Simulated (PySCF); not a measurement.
Work out the structure from these simulated measurements.

Formula: C5H7ClN2Si.

| Item | Value |
| --- | --- |
| Triplet | lowest triplet excitation (Tamm–Dancoff): 3.56 eV [TDA CAM-B3LYP/def2-SVPD] |
| NMR, other nuclei | isotropic shieldings of nuclei other than C and H, by class: -123 (1 N), -57 (1 N), 357 (1 Si), 972 (1 Cl) ppm [GIAO PBE0/pcSseg-1] |
| 13C NMR | chemical shifts (computed TMS as zero) by class: 158.5 (1 C), 157.7 (1 C), 129.2 (1 C), 122.4 (1 C), 60.7 (1 C) ppm [GIAO PBE0/pcSseg-1] |
| Rotational structure | rotational constants A, B, C: 1.214, 0.747, 0.484 GHz [GFN2-xTB] |
| UV, strongest line | among the 8 lowest singlet transitions: S3 at 5.97 eV (208 nm, f = 0.266) [TDDFT CAM-B3LYP/def2-SVPD] |
| UV, first state | lowest singlet excitation: 4.93 eV (252 nm, f = 0.002) [TDDFT CAM-B3LYP/def2-SVPD] |
| Dipole | 5.32 D [CAM-B3LYP/def2-SVPD] |

Electronic properties: PySCF, gas phase, density fitting. Levels stand in brackets. One conformer (not necessarily the lowest) at the GFN2-xTB geometry, without solvent, vibrations or thermal averaging. Each NMR value is the plain mean over a class of atoms that symmetry, rotation or inversion makes alike.

Task: What is the compound? Reason from the data.

Result: Numbering: `[CH2:1]=[N:2][CH2:3][Si@@H:4]([Cl:5])/[CH:6]=[CH:7]/[C:8]#[N:9]`. Its formula, C5H7ClN2Si, gives 4 degrees of unsaturation: 0 rings and 4 π bonds in the structure found. 5 carbons fall into 5 classes; from least to most shielded: alkene CH carbon [C6] (158.5 ppm), imine carbon [C1] (157.7 ppm), alkene CH carbon [C7] (129.2 ppm), nitrile carbon [C8] (122.4 ppm), sp3 carbon bound to nitrogen [C3] (60.7 ppm). The other shieldings belong to: -123 ppm, imine nitrogen [N2]; -57 ppm, nitrile nitrogen [N9]; 357 ppm, chlorine-bound silicon [Si4]; 972 ppm, silicon-bound chlorine [Cl5]. The optimised geometry has point group C1 and is an asymmetric top. Structure: `C=NC[Si@@H](Cl)/C=C/C#N`. Computed isomers that give other values at the same levels: `[SiH3]Nc1ccc(Cl)nc1` (13C chemical shifts (computed TMS as zero) by class: 150.9 (1 C), 146.4 (1 C), 142.1 (1 C), 129.4 (1 C), 124.8 (1 C) ppm); `C=Cc1c(Cl)ncn1[SiH3]` (13C chemical shifts (computed TMS as zero) by class: 143.8 (1 C), 141.4 (1 C), 133.1 (1 C), 128.4 (1 C), 121.9 (1 C) ppm); `C=C(Cl)c1cncn1[SiH3]` (13C chemical shifts (computed TMS as zero) by class: 147.6 (1 C), 141.4 (1 C), 139.2 (1 C), 137.9 (1 C), 114.6 (1 C) ppm). The assignments are read from this structure; whether some other isomer fits the data as well wasn't checked. The mirror image fits equally.

Conformer computed: `[CH2:1]=[N:2][CH2:3][Si@@H:4]([Cl:5])/[CH:6]=[CH:7]/[C:8]#[N:9]`: C1–N2–C3–Si4 -110°, N2–C3–Si4–Cl5 -174°, C3–Si4–C6–C7 24°.

Wall time of the runs with 16 atoms in the input: PBE0/pcSseg-1 NMR shielding (4 runs), 35 to 79 s each; TDDFT CAM-B3LYP/def2-SVPD, 2.1 min. They ran on one thread of various Arm Neoverse processors. Each time covers all that its run computed. The hosts were shared, so the times are rough.
